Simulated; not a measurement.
Series Nb(NMe)X3: PBE0-D4/def2-TZVP single points on relaxed structures, gas phase. Core potentials for Nb, no spin–orbit coupling. Binding counts from free atoms in the multiplicity of their measured ground term, without zero-point energy. Names give formal oxidation states. The structures are stationary points that may keep the symmetry of their start. Remarks come from the PBE and PBE0 runs and from stability tests at other levels; not every state was tested. HOMO above LUMO (over both spins in singlets and doublets, within one spin in higher multiplets; at PBE or PBE0), or a gap under 0.15 eV within one spin, warns that the state may not be the lowest or that an electron is smeared out.

```tsv
species	atoms	state	geometry	HOMO (eV)	LUMO (eV)	gap (eV)	vertical IE (eV)	vertical triplet (eV)	binding per atom (eV)	point group (within 0.1 Å)	remarks
Nb(NMe)Cl3 (CH3Cl3NNb)	9	singlet	PBE-D4/def2-SVP	-8.24	-2.71	5.53	9.90	3.35	4.03	C3	restricted SCF unstable in HF, gap within one spin near zero at PBE or PBE0 (+1 doublet)
Nb(NMe)(NH2)3 (CH9N4Nb)	15	singlet	PBE0-D4/def2-SVP	-6.57	0.12	6.70	8.29	4.34	3.87	C3	gap within one spin near zero at PBE or PBE0 (+1 doublet), HOMO above LUMO (+1 doublet), gap within one spin near zero at PBE or PBE0 (triplet), HOMO above LUMO (triplet)
Nb(NMe)(NMe2)3 (C7H21N4Nb)	33	singlet	PBE-D4/def2-SVP	-5.56	-0.03	5.53	6.89	3.83	4.04	C3	gap within one spin near zero at PBE or PBE0 (triplet)
```

The gap (eV) runs from 5.53 (Nb(NMe)Cl3) to 6.70 (Nb(NMe)(NH2)3). The vertical IE (eV) runs from 6.89 (Nb(NMe)(NMe2)3) to 9.90 (Nb(NMe)Cl3). The vertical triplet (eV) runs from 3.35 (Nb(NMe)Cl3) to 4.34 (Nb(NMe)(NH2)3).

Cost: 13 of the runs behind this (inputs of 9 to 33 atoms) took 3.7 to 79 s of wall time each (median 30 s), on 2 to 4 threads of AMD EPYC 7R13 or Arm Neoverse V1, plus one NVIDIA H100 GPU for 5 of the runs. The hosts and some GPUs were shared, so the times are rough. The program was a development build.
